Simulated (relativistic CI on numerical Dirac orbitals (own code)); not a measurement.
## Pa34+: q coefficients and field-shift factors

Computed by Dirac-Coulomb-Breit CI, KLI orbitals optimised for each configuration, derivatives by finite differences, unscaled Slater integrals, QED left out (own radial code, finite nucleus).

Configuration list (outside the closed core [Ar] 3d10): 4s2 4p6 4d10 4f11, 4s2 4p6 4d10 4f10 5s, 4s2 4p6 4d9 4f12, 4s2 4p6 4d10 4f9 5s2, 4s2 4p6 4d8 4f13, 4s2 4p5 4d10 4f12, 4s 4p6 4d10 4f12, 4s2 4p4 4d10 4f13. Levels of other configurations are missing.

With x = (α/α₀)² − 1 an excitation energy changes as ω = ω₀ + qx; K = 2q/ω₀ is the relative enhancement. Terms are leading LS components, so labels can repeat. The field-shift factor is F = δν/δ⟨r²⟩ for the transition from the lowest level.

Lowest level 4s2 4p6 4d10 4f11 4I°_15/2.

| Level | ω₀ (cm⁻¹) | q (cm⁻¹) | F (GHz/fm²) |
| --- | --- | --- | --- |
| 4s2 4p6 4d10 4f11 2G°_9/2 | 34606.5 | -3399 | 0.456 |
| 4s2 4p6 4d10 4f11 2H°_11/2 | 45736.3 | 2961 | 1.26 |
| 4s2 4p6 4d10 4f11 2P°_3/2 | 54697.7 | -1889 | 1.06 |
| 4s2 4p6 4d10 4f11 4I°_13/2 | 79445.4 | 80130 | 8.48 |
| 4s2 4p6 4d10 4f11 2D°_5/2 | 92242.6 | 9186 | 2.81 |
| 4s2 4p6 4d10 4f11 2H°_9/2 | 110134.2 | 81610 | 9.27 |
| 4s2 4p6 4d10 4f11 2F°_7/2 | 111072.9 | 19630 | 4.2 |
| 4s2 4p6 4d10 4f11 4G°_11/2 | 119560.8 | 81070 | 9.47 |
| 4s2 4p6 4d10 4f11 4F°_7/2 | 123674.1 | 73480 | 8.91 |
| 4s2 4p6 4d10 4f11 4S°_3/2 | 127124.6 | 80760 | 9.56 |
| 4s2 4p6 4d10 4f11 2K°_15/2 | 132987.3 | 72670 | 9.11 |
| 4s2 4p6 4d10 4f11 4G°_9/2 | 142304.7 | 82360 | 10.1 |
| 4s2 4p6 4d10 4f11 2D°_5/2 | 151863.0 | 71570 | 9.38 |

At this charge energies of transitions that change n are usually good to better than 1 %, and those within a shell (Δn = 0) to a few per cent. Terms inside the open d or f shell come out 10 to 20 % too wide with unscaled integrals.

**Question.** Which transition from the lowest level has the largest |K|?

**Answer.** 4s2 4p6 4d10 4f11 4I°_13/2 at 79445.4 cm⁻¹, K = 2.02.
